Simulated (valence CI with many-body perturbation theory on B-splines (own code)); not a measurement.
## Fl LXXV: calculated level list

Method: configuration interaction combined with many-body perturbation theory (CI+MBPT): four valence electrons over a frozen Dirac-Fock core [Kr], a basis of 9 s, 9 p, 10 d, 8 f, 5 g, 3 h, 1 i functions for each j, with the one-electron correlation potential Σ1, the two-electron term Σ2, the three-electron term Σ3, Breit, model QED; selected CI, second order for the rest (own B-spline code, finite nucleus).

No measured spectrum was set against this ion. As an estimate, large intervals hold to a few tenths of a per cent, small ones and those within an open d or f shell to about a per cent. The list stops below the first excitations out of the core. Only levels of the ground parity were solved; by the run's estimate the other parity begins above the list, which can be wrong where configurations are misplaced. The start configuration was taken from a lighter ion of the sequence.

Levels 1 to 5 of 5, with energies above the lowest level, (4d3/2^4) J=0. "Leading %" is the weight of the configuration and term that name the level; weights of strongly mixed levels are sums over their largest components and can fall short. In the jj column 3d3/2^4 stands for four electrons in 3d with j = 3/2. Lifetimes count E1, E2, E3, M1 and M2 decay at the calculated energies, and are blank where another channel may lead or the interval is too uncertain; long ones can be off by a factor of two.

```json
{"No.": "1", "Configuration": "4d4", "Term": "3P", "J": "0", "E (eV)": "0.00", "Leading %": "62", "Leading jj": "4d3/2^4 (100 %)", "Lifetime": ""}
{"No.": "2", "Configuration": "4d4", "Term": "5D", "J": "1", "E (eV)": "166.53", "Leading %": "51", "Leading jj": "4d3/2^3 4d5/2 (100 %)", "Lifetime": "18.6 ns"}
{"No.": "3", "Configuration": "4d4", "Term": "1G", "J": "4", "E (eV)": "175.38", "Leading %": "28", "Leading jj": "4d3/2^3 4d5/2 (100 %)", "Lifetime": ""}
{"No.": "4", "Configuration": "4d4", "Term": "1D", "J": "2", "E (eV)": "178.48", "Leading %": "22", "Leading jj": "4d3/2^3 4d5/2 (100 %)", "Lifetime": "6.37 μs"}
{"No.": "5", "Configuration": "4d4", "Term": "3F", "J": "3", "E (eV)": "180.41", "Leading %": "33", "Leading jj": "4d3/2^3 4d5/2 (100 %)", "Lifetime": ""}
```

The ionisation energy to 4d3 2D_3/2 of the next ion comes out as 5884.4 eV. All 5 levels together are meant to be complete up to 260.15 eV.

Time and hardware: the calculation behind this took 61 s of wall time on one thread of Arm Neoverse V2. The host was shared, so the time is rough.
